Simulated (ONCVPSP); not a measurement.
## PBEsol ONCV dataset for Fr (Z = 87), scalar-relativistic all-electron reference.

ONCVPSP 4.0.1 was run on this input:

```
# ATOM AND REFERENCE CONFIGURATION
# atsym  z   nc   nv     iexc    psfile
  Fr 87.00   15    1  -116133      upf
#
#   n    l    f
    1    0    2.00
    2    0    2.00
    2    1    6.00
    3    0    2.00
    3    1    6.00
    3    2   10.00
    4    0    2.00
    4    1    6.00
    4    2   10.00
    4    3   14.00
    5    0    2.00
    5    1    6.00
    5    2   10.00
    6    0    2.00
    6    1    6.00
    7    0    1.00
#
# PSEUDOPOTENTIAL AND OPTIMIZATION
# lmax
    2
#
#   l,   rc,      ep,       ncon, nbas, qcut
    0    3.10    0.00    5    9    2.00
    1    3.10    0.11    3    7    2.70
    2    3.45    0.31    4    8    2.70
#
# LOCAL POTENTIAL
# lloc, lpopt,  rc(5),   dvloc0
    0    5    3.10    0.00
#
# VANDERBILT-KLEINMAN-BYLANDER PROJECTORs
# l, nproj, debl
    0    0    3.00
    1    3    1.70
    2    2    2.70
#
# MODEL CORE CHARGE
# icmod, fcfact, rcfact
    3    5.50    1.60
#
# LOG DERIVATIVE ANALYSIS
# epsh1, epsh2, depsh
   -2.00    5.00    0.02
#
# OUTPUT GRID
# rlmax, drl
    6.00    0.01
#
# TEST CONFIGURATIONS
# ncnf
    2
# nvcnf
#   n    l    f
    1
    7    0    0.50
#
    2
    7    0    0.00
    7    1    1.00
#
```

Command:

```bash
oncvpsp.x < Fr.dat > Fr.out
```

Output (shortened: citation, most of the input echo, consistency checks and plot data are left out):

```
ONCVPSP  (Optimized Norm-Conservinng Vanderbilt PSeudopotential)
scalar-relativistic version 4.0.1

#   n    l    f        energy (Ha)
    1    0    2.00    -3.7258929E+03
    2    0    2.00    -6.8161316E+02
    2    1    6.00    -5.7597133E+02
    3    0    2.00    -1.6812709E+02
    3    1    6.00    -1.3837012E+02
    3    2   10.00    -1.1037925E+02
    4    0    2.00    -4.0662511E+01
    4    1    6.00    -3.0927027E+01
    4    2   10.00    -2.0402502E+01
    4    3   14.00    -8.9750435E+00
    5    0    2.00    -8.1506278E+00
    5    1    6.00    -5.2736654E+00
    5    2   10.00    -2.1173089E+00
    6    0    2.00    -1.0485650E+00
    6    1    6.00    -4.4997080E-01
    7    0    1.00    -7.9745428E-02

Reference configufation results
  iterations    26
  all-electron total energy (Ha)   -2.42524199D+04

Begin loop to  construct optimized pseudo wave functions
and semi-local pseudopoentials for all angular momenta

Calculating optimized projector #   1

 for l=   0

    Fraction of norm inside rc  0.078526
    Optimizing pswf for qcut=   2.00 a_B^-1,  ecut=   2.01 Ha

optimize: ERROR ps0norm > uunorm, code will stop
```

The run stopped because the continuity conditions at rc already need more norm inside rc than the all-electron wave has, so norm conservation cannot be met.

The run took about 0.36 s on one core of a shared server CPU.
